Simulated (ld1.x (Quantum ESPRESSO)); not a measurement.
**U (Z = 92): ultrasoft pseudisation with PBEsol, scalar-relativistic reference atom.**

The input file (ld1.x (Quantum ESPRESSO) 7.5):

```
&input
   title='U', zed=92., rel=1, dft='PBESOL', iswitch=3,
   config='[Rn] 5f3 6d1 7s1.5 7p0',
   nld=4, rlderiv=5.00, eminld=-2.0, emaxld=5.0, deld=0.02
 /
 &inputp
   pseudotype=3, tm=.true., lloc=-1, rcloc=0.70,
   nlcc=.true., new_core_ps=.true., rcore=0.30,
   which_augfun='PSQ', rmatch_augfun_nc=.true.,
   file_pseudopw='U.UPF', file_wfcaegen='ae.wfc', file_wfcncgen='nc.wfc', file_beta='beta', file_chi='chi', file_wfcusgen='us.wfc'
 /
8
7S  1  0   1.50   0.00  3.35  3.70  0.0
7S  1  0   0.00   0.35  3.35  3.70  0.0
7P  2  1   0.00   0.00  3.45  4.60  0.0
7P  2  1   0.00   0.70  3.45  4.60  0.0
6D  3  2   1.00   0.00  2.70  3.30  0.0
6D  3  2   0.00   3.60  2.70  3.30  0.0
5F  4  3   3.00   0.00  0.35  0.45  0.0
5F  4  3   0.00   3.65  0.35  0.45  0.0
 &test
   configts(1)='5f3 6d1 7s1.5 7p0'
 /
```

Command:

```bash
ld1.x < U.in > U.out
```

Output (shortened: banner, matrices, multipoles, cross overlaps and the repeated all-electron block are left out):

```
[... start of the log left out ...]
     s(4F/4F) =  1.000000  <r> =   0.3546  <r2> =    0.1473  r(max) =   0.2839
     s(6P/6P) =  1.000000  <r> =   1.8185  <r2> =    3.7228  r(max) =   1.6132
     s(5F/5F) =  1.000000  <r> =   1.4880  <r2> =    2.7906  r(max) =   1.0679
     s(6D/6D) =  1.000000  <r> =   3.0905  <r2> =   11.2474  r(max) =   2.3767
     s(7S/7S) =  1.000000  <r> =   3.8814  <r2> =   16.9160  r(max) =   3.4151
     s(7P/7P) =  1.000000  <r> =   5.3946  <r2> =   32.8810  r(max) =   4.6099

     ------------------------ End of All-electron run ------------------------

     --------------------- Generating US pseudopotential ---------------------

      Generating local potential from pseudized AE potential:
      Matching radius rcloc =   0.7000

      Local pseudo, rcloc= 0.707 Estimated cut-off energy=    48.90 Ry

      Computing core charge for nlcc:

       r > 0.30 : true rho core
      Core charge pseudized with two Bessel functions
      Integrated core pseudo-charge :  63.05
      Wfc-us  7S rcutus= 3.681  Estimated cut-off energy=     9.22 Ry
      Wfc-us  7S rcutus= 3.681  Estimated cut-off energy=     5.10 Ry
      Wfc-us  7P rcutus= 4.610  Estimated cut-off energy=     3.52 Ry
      Wfc-us  7P rcutus= 4.610  Estimated cut-off energy=     5.88 Ry
      Wfc-us  6D rcutus= 3.331  Estimated cut-off energy=    10.36 Ry
      Wfc-us  6D rcutus= 3.331  Estimated cut-off energy=    12.13 Ry
      Wfc-us  5F rcutus= 0.451  Estimated cut-off energy=  1128.88 Ry
      l=   3 integral=    0.000006826 r(ikk)     0.752549445

 %%%%%%%%%%%%%%%%%%%%%%%%%%%%%%%%%%%%%%%%%%%%%%%%%%%%%%%%%%%%%%%%%%%%%%%%%%%%%%
     Error in routine compute_chi (1):
     chi too large beyond r_c
 %%%%%%%%%%%%%%%%%%%%%%%%%%%%%%%%%%%%%%%%%%%%%%%%%%%%%%%%%%%%%%%%%%%%%%%%%%%%%%

     stopping ...
```

The run stopped because the function χ = (ε − T − V_loc)φ does not vanish beyond the cutoff radius.

The run took about 0.14 s on one core of a shared server CPU.
